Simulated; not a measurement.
Values are calculated unless marked as measured or tabulated.
All-electron atom: Ts in [Rn] 5f14 6d10 7s2 7p5 (a chosen configuration; the ground configuration is not known). Code: a radial shooting solver on a logarithmic mesh with Libxc functionals. Model: scalar-relativistic Kohn-Sham, XLYP, spin-polarised, spherical densities, finite nucleus; open shells are filled with parallel spins first (spin-orbit coupling, left out, can overturn this in heavy ions); Fermi nuclear charge, rms radius 6.13 fm (estimated from 0.836 A^(1/3) + 0.57 fm).

Local quantities along the radius. ELF = 1/(1 + alpha^2) is the electron localisation function; alpha = (tau - tau_W)/tau_unif compares the Pauli kinetic energy density with that of the uniform gas (summed over spins). tau is taken from the large components.

```
   r/bohr * ELF (the largest magnitude, 0.999, reaches the edge; | marks zero)
 0.001307 |                                                      *
   0.0018 |                                                      *
 0.002458 |                                                      *
 0.003386 |                                                      *
 0.004662 |                                                    *
 0.006421 |                                             *
 0.008772 |                            *
  0.01208 |                 *
  0.01664 |                         *
  0.02273 |                                      *
   0.0313 |                                       *
   0.0431 |                        *
  0.05936 |                     *
  0.08109 |                                    *
   0.1117 |                            *
   0.1538 |                    *
   0.2101 |                                     *
   0.2893 |                       *
   0.3984 |                        *
   0.5487 |                                 *
   0.7496 |                       *
    1.032 |                             *
    1.422 |                           *
    1.942 |                        *
    2.675 |                              *
    3.683 |                             *
    5.072 |             *
    6.929 | *
    9.543 *
```

On this mesh the ELF has minima near r = 0.012, 0.051, 0.13, 0.34, 0.75, 1.9 bohr, which separate the shells, and maxima near 0.027 (0.76), 0.095 (0.68), 0.21 (0.69), 0.47 (0.63), 1.2 (0.56), 3.1 (0.58).

The run behind this took 0.5 s (wall time) on one thread of Arm Neoverse N1. The host was shared, so the time is rough.
